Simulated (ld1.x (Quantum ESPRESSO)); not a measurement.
# revPBE RRKJ dataset for tin, fully relativistic all-electron reference.

tin, norm-conserving RRKJ (Kleinman–Bylander form), made with ld1.x (Quantum ESPRESSO) 7.5 (revPBE, fully relativistic). Core [Kr], reference 4d10 5s2 5p2. Waves: 5s (bound): rc 1.95 bohr; 5p (bound): rc 2.20 bohr; 4d (bound): rc 1.40 bohr. Local part: all-electron potential smoothed inside 1.70 bohr (lloc = -1). Core correction: Bessel-smoothed model core inside 1.10 bohr.

Open shells are filled in proportion to 2j + 1 (rel_dist='average').

Q: Is a potential produced?

A: No. ld1.x (Quantum ESPRESSO) 7.5 stopped with "compute_phi: phi has nodes before r_c": the RRKJ expansion in Bessel functions gave a pseudo-wave with a node inside its radius. Before that it printed "This function has    1 nodes for 0 < r <    1.941".

The calculation behind this lasted 0.1 s of wall time on one thread (processor not recorded).
